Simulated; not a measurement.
Born–Oppenheimer molecular dynamics of Cl$_{2}$H$_{7}$NOSi (12 atoms, charge 0, multiplicity 1). It starts from a rough guess of a transition structure, not a stationary point.

Theory: UKS BHLYP/STO-3G.

```json
{
  "ensemble": "NVE (velocity Verlet)",
  "time step": "0.5 fs",
  "steps asked": "150",
  "starting velocities drawn for": "300 K",
  "seed": "667531"
}
```

Frames 2.5 fs apart, positions in Å, forces in eV/Å.

Velocities at 10 fs (Å/ps):

```
Si 7.70 2.55 10.38
H 43.59 -12.79 49.22
Cl -0.78 0.59 -5.22
Cl -1.14 0.17 -2.51
H -45.69 8.97 -27.31
H 30.14 -7.87 -0.78
N -7.13 -4.54 -3.82
H 15.19 -14.93 22.61
O -8.21 4.30 0.20
H 19.63 -34.42 -8.34
H 4.96 -14.60 20.80
H 14.97 -27.10 -23.70
```

```xyz
12
Properties=species:S:1:pos:R:3:forces:R:3 time_fs=10 energy_less_start_eV=-0.750 T=882
Si -1.236 -0.407 -0.238 -2.17 -0.22 -3.41
H -0.419 -0.775 0.680 3.31 -1.75 4.59
Cl -0.420 -1.448 -1.892 -0.01 -0.02 -0.06
Cl -2.675 0.919 -1.006 -0.03 1.45 -0.28
H -2.260 -1.226 0.249 -1.17 -0.89 -0.04
H 0.975 0.675 0.153 4.63 -2.20 3.41
N 0.194 0.972 -0.337 -4.94 0.39 -3.77
H 0.974 -0.810 1.345 3.18 2.82 -0.29
O 1.818 -0.122 1.146 -3.26 -2.68 0.91
H 0.438 1.190 -1.279 0.68 0.29 -2.22
H -0.114 1.830 0.023 -1.02 3.04 1.57
H 2.323 -0.770 0.582 0.80 -0.22 -0.43
12
Properties=species:S:1:pos:R:3:forces:R:3 time_fs=12.5 energy_less_start_eV=-1.656 T=1570
Si -1.218 -0.401 -0.214 0.29 -2.43 0.82
H -0.265 -0.843 0.888 -1.67 -0.12 -0.46
Cl -0.422 -1.446 -1.905 -0.01 0.08 0.33
Cl -2.678 0.921 -1.013 0.04 1.49 -0.29
H -2.387 -1.222 0.180 1.16 -0.05 0.06
H 1.119 0.611 0.218 -1.97 -0.10 0.07
N 0.170 0.961 -0.352 1.38 0.64 -0.20
H 1.085 -0.775 1.395 -0.88 0.08 0.49
O 1.795 -0.118 1.146 3.36 -2.29 -2.34
H 0.495 1.117 -1.345 -0.78 0.59 0.67
H -0.123 1.867 0.104 0.30 -0.30 -0.97
H 2.357 -0.808 0.541 -1.24 2.40 1.83
12
Properties=species:S:1:pos:R:3:forces:R:3 time_fs=15 energy_less_start_eV=-0.670 T=816
Si -1.200 -0.401 -0.189 0.06 -2.67 1.14
H -0.188 -0.923 1.088 -2.70 0.57 -2.06
Cl -0.424 -1.445 -1.918 0.01 0.14 0.67
Cl -2.681 0.925 -1.020 0.12 1.32 -0.18
H -2.451 -1.224 0.116 2.15 0.18 0.39
H 1.178 0.533 0.301 -3.15 0.65 -0.84
N 0.150 0.952 -0.368 2.61 1.01 1.53
H 1.142 -0.740 1.480 -3.12 -1.76 1.20
O 1.783 -0.120 1.138 3.87 2.25 -1.08
H 0.511 1.078 -1.384 -1.33 0.62 1.74
H -0.122 1.900 0.137 0.67 -2.02 -2.20
H 2.335 -0.728 0.588 0.80 -0.29 -0.29
12
Properties=species:S:1:pos:R:3:forces:R:3 time_fs=17.5 energy_less_start_eV=-0.943 T=1025
Si -1.182 -0.406 -0.162 -0.39 -2.16 -0.01
H -0.264 -0.970 1.172 -1.84 1.06 -2.13
Cl -0.426 -1.443 -1.929 0.03 0.27 0.99
Cl -2.684 0.931 -1.027 0.42 1.00 0.11
H -2.395 -1.219 0.075 1.32 -0.28 0.67
H 1.063 0.490 0.336 -1.32 0.70 -1.21
N 0.141 0.946 -0.379 1.79 -2.53 2.93
H 1.055 -0.778 1.611 1.93 1.88 -2.08
O 1.783 -0.116 1.128 -3.17 0.61 3.39
H 0.456 1.076 -1.338 -0.07 0.43 -1.03
H -0.088 1.836 0.054 -0.52 1.28 -0.11
H 2.365 -0.670 0.616 1.81 -2.26 -1.53
12
Properties=species:S:1:pos:R:3:forces:R:3 time_fs=20 energy_less_start_eV=-1.243 T=1254
Si -1.165 -0.416 -0.135 -1.00 -1.54 -1.40
H -0.448 -0.954 1.130 -0.30 1.40 -1.41
Cl -0.428 -1.441 -1.938 0.13 0.41 1.23
Cl -2.686 0.940 -1.034 0.78 0.64 0.50
H -2.268 -1.233 0.072 -0.95 -1.24 0.47
H 0.874 0.488 0.302 2.07 0.36 -0.53
N 0.140 0.930 -0.377 -0.69 -1.50 1.05
H 1.062 -0.726 1.636 2.60 0.75 -1.67
O 1.774 -0.110 1.128 0.22 -1.99 0.06
H 0.395 1.096 -1.341 0.71 -0.44 -1.34
H -0.083 1.841 -0.040 -0.92 2.05 1.06
H 2.469 -0.715 0.581 -2.66 1.10 1.98
12
Properties=species:S:1:pos:R:3:forces:R:3 time_fs=22.5 energy_less_start_eV=-0.639 T=795
Si -1.150 -0.429 -0.111 -4.47 -0.25 -6.01
H -0.638 -0.863 1.028 3.14 0.11 3.53
Cl -0.430 -1.438 -1.946 0.31 0.44 1.34
Cl -2.686 0.949 -1.040 1.01 0.15 0.88
H -2.190 -1.316 0.093 -1.67 -1.04 -0.29
H 0.813 0.501 0.250 4.63 -0.48 1.58
N 0.134 0.911 -0.373 -3.71 5.31 -3.25
H 1.186 -0.655 1.588 -2.95 -4.18 3.00
O 1.767 -0.109 1.128 4.59 3.21 -3.59
H 0.370 1.091 -1.406 0.22 -1.20 1.69
H -0.123 1.938 -0.080 0.37 -2.66 0.02
H 2.442 -0.713 0.642 -1.46 0.60 1.08
12
Properties=species:S:1:pos:R:3:forces:R:3 time_fs=25 energy_less_start_eV=-1.309 T=1303
Si -1.145 -0.443 -0.100 -5.46 -1.38 -5.12
H -0.664 -0.757 1.109 2.41 0.25 3.08
Cl -0.431 -1.434 -1.951 0.48 0.36 1.27
Cl -2.685 0.958 -1.045 1.05 -0.35 1.13
H -2.197 -1.454 0.101 0.14 0.65 -0.57
H 0.978 0.503 0.261 -0.55 0.99 -0.85
N 0.117 0.910 -0.379 1.07 1.49 0.02
H 1.205 -0.759 1.659 0.41 1.31 -0.45
O 1.771 -0.099 1.119 -3.59 1.70 3.50
H 0.360 1.020 -1.393 0.04 -0.49 0.46
H -0.149 1.906 -0.113 0.11 -1.34 0.21
H 2.361 -0.703 0.744 3.90 -3.19 -2.67
12
Properties=species:S:1:pos:R:3:forces:R:3 time_fs=27.5 energy_less_start_eV=-0.852 T=959
Si -1.151 -0.460 -0.099 -3.01 -1.76 0.16
H -0.555 -0.638 1.352 -0.75 0.41 -2.16
Cl -0.431 -1.429 -1.955 0.54 0.30 1.10
Cl -2.682 0.967 -1.048 1.07 -0.75 1.26
H -2.203 -1.557 0.077 1.10 1.50 -0.14
H 1.127 0.552 0.235 -3.49 0.58 -0.99
N 0.102 0.914 -0.386 4.02 -4.10 1.46
H 1.220 -0.815 1.724 0.95 3.40 -2.12
O 1.768 -0.085 1.119 1.78 -5.57 2.06
H 0.355 0.921 -1.361 0.11 0.39 -1.83
H -0.175 1.818 -0.130 -1.12 3.24 0.88
H 2.437 -0.811 0.736 -1.20 2.37 0.32
12
Properties=species:S:1:pos:R:3:forces:R:3 time_fs=30 energy_less_start_eV=-0.834 T=939
Si -1.163 -0.480 -0.098 -1.29 -0.37 1.59
H -0.482 -0.499 1.486 -2.00 -0.27 -3.52
Cl -0.431 -1.425 -1.956 0.57 0.29 0.96
Cl -2.677 0.975 -1.048 1.19 -1.04 1.37
H -2.150 -1.577 0.045 0.46 0.88 0.30
H 1.084 0.636 0.155 -2.46 -0.06 0.15
N 0.104 0.905 -0.388 2.25 0.14 -0.48
H 1.277 -0.699 1.686 -1.98 -0.96 1.47
O 1.770 -0.087 1.127 5.38 -1.56 -2.49
H 0.351 0.845 -1.410 -0.52 0.95 0.36
H -0.250 1.865 -0.108 0.46 -0.81 -0.70
H 2.469 -0.811 0.732 -2.06 2.80 0.99
12
Properties=species:S:1:pos:R:3:forces:R:3 time_fs=32.5 energy_less_start_eV=-0.748 T=877
Si -1.178 -0.501 -0.094 0.40 2.14 0.97
H -0.523 -0.375 1.419 -2.06 -0.88 -2.87
Cl -0.429 -1.419 -1.956 0.56 0.26 0.89
Cl -2.670 0.980 -1.047 1.26 -1.24 1.46
H -2.075 -1.552 0.030 -1.21 -0.94 0.63
H 0.931 0.711 0.098 4.52 -1.51 3.50
N 0.113 0.897 -0.393 -5.23 3.50 -4.95
H 1.233 -0.618 1.719 -0.74 -1.20 0.98
O 1.790 -0.095 1.127 -1.83 5.01 0.74
H 0.322 0.822 -1.444 -0.29 0.94 1.48
H -0.303 1.882 -0.121 1.25 -2.46 -1.09
H 2.410 -0.680 0.769 3.38 -3.63 -1.74
12
Properties=species:S:1:pos:R:3:forces:R:3 time_fs=35 energy_less_start_eV=-1.489 T=1435
Si -1.193 -0.517 -0.088 -0.90 2.70 -3.36
H -0.679 -0.301 1.197 -0.29 -0.78 1.64
Cl -0.427 -1.413 -1.954 0.51 0.08 0.87
Cl -2.661 0.984 -1.043 1.10 -1.37 1.46
H -2.065 -1.575 0.051 -1.36 -1.18 0.55
H 0.966 0.711 0.203 0.20 -0.76 -0.15
N 0.105 0.900 -0.414 0.37 -1.59 -0.18
H 1.152 -0.607 1.801 2.79 0.84 -2.42
O 1.806 -0.088 1.129 -1.78 0.27 1.95
H 0.279 0.853 -1.411 0.79 0.48 -1.25
H -0.297 1.784 -0.190 -0.87 2.09 0.31
H 2.492 -0.704 0.737 -0.55 -0.77 0.58
12
Properties=species:S:1:pos:R:3:forces:R:3 time_fs=37.5 energy_less_start_eV=-0.694 T=837
Si -1.210 -0.529 -0.091 -3.83 0.47 -8.28
H -0.847 -0.265 1.090 1.57 0.50 6.79
Cl -0.424 -1.407 -1.950 0.43 -0.24 0.76
Cl -2.651 0.986 -1.036 0.78 -1.41 1.35
H -2.127 -1.658 0.102 0.29 0.60 -0.03
H 1.041 0.663 0.315 -2.25 0.03 -2.68
N 0.097 0.898 -0.439 2.57 -2.12 2.28
H 1.210 -0.562 1.766 0.37 -0.80 -0.03
O 1.816 -0.078 1.137 3.46 -1.34 -1.66
H 0.279 0.914 -1.438 0.96 0.06 -1.10
H -0.332 1.786 -0.245 -0.71 1.66 0.63
H 2.563 -0.787 0.723 -3.64 2.60 1.98
```

Of the whole run (75 fs, mean temperature of the second half 1293 K): The conserved energy stayed within 2.4 meV per atom of its start (net change 0.55 meV per atom), so the integration is sound. The kinetic energy rose, since the run started high on the potential surface and went downhill. It ends in pieces (Cl2H5NSi + H2O), so much of that is their flight and rotation, not heat. A run of 0.075 ps of so small a system gives no equilibrium averages. The orbitals were unrestricted but ended closed-shell. Limits of this set-up: minimal basis.

Time of the run: 9.4 min on 1 thread of Arm Neoverse V2, on a shared host, peak memory 0.17 GiB.
